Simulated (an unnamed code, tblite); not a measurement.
Cost and result up the ladder for Al(SeMe2)Me3 (C5H15AlSe) (22 atoms). The state is a singlet with charge 0. Geometry: PBE-D4/def2-SVP.

```xyz
22

Al   -0.807   -0.422    0.656
Se    1.392   -0.632   -0.811
C     2.432    0.840   -0.041
C     0.765    0.293   -2.420
H     1.787    1.731    0.069
H     3.308    1.054   -0.681
H     2.769    0.500    0.956
H     0.215    1.208   -2.132
H     1.625    0.532   -3.073
H     0.080   -0.405   -2.936
C    -1.068    1.557    0.690
H    -2.045    1.782    1.176
H    -1.119    2.035   -0.314
H    -0.302    2.102    1.283
C    -0.127   -1.274    2.322
H    -0.926   -1.283    3.098
H     0.732   -0.733    2.776
H     0.182   -2.331    2.178
C    -2.018   -1.474   -0.525
H    -3.016   -1.579   -0.042
H    -1.658   -2.508   -0.718
H    -2.204   -0.994   -1.511
```

The unnamed code on 2 threads of AMD EPYC 7R13 on a shared host and a share (18 GiB) of an NVIDIA H100 80GB HBM3; xTB runs through tblite. Times are rough, summed over both states, and most runs start from the orbitals of an earlier one. PBE0-D4/def2-TZVP serves as the yardstick here, not as an exact answer. The other state is a doublet.

The xTB rows come from tblite. B3LYP takes the VWN-RPA correlation.

Run but left out: PBE-D4/def2-TZVP (charge +1 doublet: an occupied level 0.04 eV above an empty one).

Raw xTB energies of ions are shifted by several eV.

| level | functions | vertical IE (eV) | difference from PBE0-D4/def2-TZVP (eV) |
| --- | --- | --- | --- |
| PBE0-D4/def2-TZVP | 330 | 8.70 | 0.00 |
| GFN1-xTB | 68 | 13.07 | 4.37 |
| GFN2-xTB | 53 | 11.90 | 3.20 |
| B3LYP-D4/def2-TZVP | 330 | 8.71 | 0.01 |

Task: Estimate how long each takes.

Result: B3LYP-D4/def2-TZVP 32 s; PBE0-D4/def2-TZVP 34 s. On shared hardware such times vary by a factor of up to 3.
